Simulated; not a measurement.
The numbers below are computed, except where a source is named.
Q: Excited configurations of Po I: one electron is placed in a higher orbital outside [Hg] 6p3. The ground configuration is [Hg] 6p4. Code: a radial shooting solver on a logarithmic mesh with Libxc functionals. Model: scalar-relativistic Kohn-Sham, BLYP, spin-unpolarised, spherical densities, finite nucleus; Fermi nuclear charge, rms radius 5.5628 fm. Excitation = E - E(ground); binding = E(ion) - E, where the ion is the core of charge +1; n* = 1/sqrt(2 binding) in atomic units, and the quantum defect is n - n*.

| outer orbital | excitation (eV) | binding (eV) | n* | quantum defect | eigenvalue (eV) | <r> (bohr) |
|---|---|---|---|---|---|---|
| 6d | 7.195 | 1.888 | 2.685 | 3.315 | -0.541 | 7.883 |
| 7p | 6.945 | 2.137 | 2.523 | 4.477 | -1.040 | 8.821 |

Estimate the row for 7s.

A: excitation (eV) 5.558; binding (eV) 3.524; n* 1.965; quantum defect 5.035; eigenvalue (eV) -1.846; <r> (bohr) 6.173. The Delta-SCF ionisation energy is 9.083 eV (NIST Atomic Spectra Database: 8.418 eV, measured). Self-interaction in the functional shifts the binding energies and quantum defects, so they are the method's values and not measured ones. Spin polarisation and multiplet splitting are left out, so open shells lie too high by an amount that depends on their filling. Spin-orbit splitting is averaged out at the scalar-relativistic level.

Beside tabulated values, note that spin-unpolarised runs miss the spin-polarisation part of the exchange energy of open shells, and scalar-relativistic runs lack spin-orbit coupling.

Run times: 5 timed runs behind this needed 0.11 to 0.13 s of wall time each (median 0.13 s), on one thread (processor not recorded).
